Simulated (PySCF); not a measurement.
Geometry:
```
atom   x (Å)   y (Å)   z (Å)
 Mo1  -0.042  -0.052  -0.427
  C2  -0.026  -0.062   1.659
  O3   0.644   0.751   2.444
  H4  -0.610  -0.791   2.263
  H5   0.500   0.561   3.384
  C6  -0.077  -0.081  -2.493
  O7  -0.093  -0.094  -3.636
  C8   2.009  -0.013  -0.429
  O9   3.151   0.025  -0.411
 C10  -2.090  -0.057  -0.388
 O11  -3.234  -0.065  -0.362
 C12  -0.004   1.997  -0.408
 O13   0.019   3.140  -0.390
 C14  -0.076  -2.096  -0.394
 O15  -0.105  -3.240  -0.367
```

How the numbers were obtained: PBE0-D3(BJ)/def2-SVP geometry, shielding tensors at PBE0/pcSseg-1 (def2-TZVP on Mo) (GIAO), in PySCF 2.14 (in vacuum, rapidly exchanging positions averaged, one conformer, scalar relativity only through the core potential).

Referencing at the same level of theory: 13C (σref 184.41), 1H (σref 31.27) against TMS; 17O (σref 334.56) vs H2O.

```csv
atoms,nucleus,count,δ (ppm)
C2,13C,1,354.6
O7,17O,1,473.9
C6,13C,1,229.6
H5,1H,1,9.45
O9/O11/O13/O15,17O,4,?
H4,1H,1,12.84
O3,17O,1,?
C8/C10/C12/C14,13C,4,218.3
```

Fill in the missing shifts.

Results:


- O9/O11/O13/O15: 424.3 ppm, oxygen bonded to C
- O3: 369.5 ppm, oxygen bonded to C, H

Mo is described by an effective core potential, so it has no shielding of its own here; spin–orbit effects on the atoms bonded to it, which can be large, are absent, and the values of these neighbours are rough. OH and NH positions are those of a molecule without intermolecular hydrogen bonds; in solution they move with solvent, concentration and temperature, and exchange usually removes their couplings. Shifts are as computed, not scaled to solution data. Of 1309 compounds with measured shifts, 239 miss one by over three times the rms of a fit or turn the order of signals round; such compounds aren't used in these exercises. Unscaled 17O shifts of doubly bonded oxygen tend to come out too high, by tens of ppm or more. Experimental scales use liquid or dissolved standards, which lie at an offset from isolated H2O (liquid H2O: subtract about 36 ppm).

Cost: the PBE0/pcSseg-1 Mo:def2-TZVP NMR shielding run behind this (15 atoms in its input) took 69 s on one thread of Intel Xeon 6975P-C, with a peak memory of 1.4 GiB. The host was shared with other jobs.
